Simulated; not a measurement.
The numbers below are computed, except where a source is named.
Valence configurations of Pu II (all share [Rn]). Level of theory: Dirac Kohn-Sham, PBEsol, spin-unpolarised, spherical densities, finite nucleus; open shells fill j = l - 1/2 first; Fermi nuclear charge, rms radius 5.8948 fm (a radial shooting solver on a logarithmic mesh with Libxc functionals). Energies are relative to 5f6 7s1; eigenvalues in eV.

| valence | E (eV) | e(5f5/2) | e(5f7/2) | e(6d3/2) | e(7p1/2) | e(7s1/2) |
|---|---|---|---|---|---|---|
| 5f6 7s1 | 0.000 | -8.251 | - | - | - | -8.889 |
| 5f5 7s2 | 0.972 | -12.955 | - | - | - | -10.237 |
| 5f4 6d2 7s1 | 6.636 | -14.949 | - | -9.255 | - | -10.076 |
| 5f5.5 7s1 7p0.5 | 1.757 | -11.005 | - | - | -6.475 | -9.867 |
| 5f5 6d1 7s1 | 2.176 | -11.457 | - | -8.189 | - | -9.527 |
| 5f4.5 6d1 7s1.5 | 3.595 | -13.945 | - | -9.230 | - | -10.171 |
| 5f6.5 7s0.5 | 1.142 | -6.302 | -5.347 | - | - | -8.231 |
| 5f5.5 6d1 7s0.5 | 1.634 | -9.144 | - | -7.197 | - | -8.873 |
| 5f6 6d1 | 1.870 | -7.049 | - | -6.275 | - | - |
| 5f5 6d0.5 7s1.5 | 1.540 | -12.193 | - | -8.675 | - | -9.881 |

NIST lists [Rn] 5f6 7s1 as the ground configuration; this level of theory agrees among the configurations tried. The energies are those of spherical spin-averaged densities, not of single terms.

Cost: 10 timed runs behind this took 0.29 to 0.38 s of wall time each (median 0.33 s), on one thread of Intel Xeon Platinum 8259CL. The hosts were shared, so the times are rough.
